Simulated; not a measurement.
A nudged elastic band was laid between two geometries of CH7GaS (10 atoms, charge 0, multiplicity 1).

Method: RKS r2SCAN-D4/def2-SVP.

```yaml
movable_images: 9
climbing_image: yes
spring: 5.0 eV/Å²
optimiser: quadratic models (default)
start_path: through a guess of the saddle point
force_threshold: 0.05 eV/Å
iteration_limit: 60
end_points: relaxed
```

Image 0:

```xyz
10
Properties=species:S:1:pos:R:3
Ga 0.111 -0.140 0.146
H 0.213 -0.805 1.571
C 1.740 0.017 -0.963
H 1.925 -0.945 -1.471
H 1.637 0.782 -1.748
H 2.639 0.243 -0.366
H -1.305 -0.061 -0.536
S 0.061 2.365 1.007
H 1.109 2.268 1.856
H -0.837 2.169 1.999
```

Image 10:

```xyz
10
Properties=species:S:1:pos:R:3
Ga -0.041 0.899 -0.256
H -0.043 -0.915 1.848
C 1.680 0.118 -0.769
H 1.633 -0.982 -0.775
H 1.937 0.444 -1.791
H 2.492 0.437 -0.098
H -1.461 0.367 -0.619
S -0.076 2.819 0.852
H 1.268 2.923 0.954
H -0.098 -0.218 2.147
```

**Question.** What changes between the two ends?

**Answer.** Bonds broken: Ga1–H2, S8–H10. Bonds formed: H2–H10. CH7GaS becomes CH5GaS + H2.

**Question.** What energy profile does the band end with?

**Answer.** The run converged. The highest image is number 5 of 0 to 10, 12.2 kcal/mol above the first end and 22.6 kcal/mol above the last; the last end lies 10.4 kcal/mol below the first. A vibrational analysis at the climbing image gives one clearly imaginary mode, 891i cm⁻¹: a first-order saddle point. The orbitals stay closed-shell, which can raise the energy where a bond breaks towards radicals; this wasn't checked here.

```
image  path coordinate (Å)  energy (kcal/mol)  Ga1–H2 (Å)  S8–H10 (Å)  H2–H10 (Å)
    0                 0.00                0.0        1.58        1.35        3.18
    1                 0.51                0.1        1.58        1.35        3.07
    2                 1.01                0.5        1.58        1.35        2.86
    3                 1.52                2.1        1.58        1.35        2.29
    4                 2.02                5.8        1.61        1.39        1.72
    5                 2.52               12.2        1.73        1.64        1.12
    6                 2.93                3.7        1.94        2.04        0.85
    7                 3.33               -5.4        2.22        2.42        0.78
    8                 3.73               -8.9        2.46        2.75        0.77
    9                 4.14              -10.1        2.66        3.03        0.76
   10                 4.54              -10.4        2.78        3.30        0.76
```

**Question.** What is the geometry of the highest image?

**Answer.** 
```xyz
10
Properties=species:S:1:pos:R:3
Ga -0.050 0.248 -0.035
H -0.003 -0.278 1.608
C 1.720 0.075 -0.852
H 1.905 -0.971 -1.144
H 1.787 0.699 -1.757
H 2.513 0.383 -0.154
H -1.496 0.014 -0.549
S -0.171 2.390 1.250
H 1.172 2.498 1.366
H -0.086 0.834 1.759
```

**Question.** What are the harmonic wavenumbers there?

**Answer.** 891i, 99, 126, 243, 292, 433, 517, 581, 619, 728, 748, 770, 994, 1203, 1216, 1375, 1427, 1430, 1630, 2015, 2695, 3039, 3146, 3156 cm⁻¹.

Run time: 2.4 min on 4 threads of Arm Neoverse V2, with other jobs on the host, peak memory 0.17 GiB.
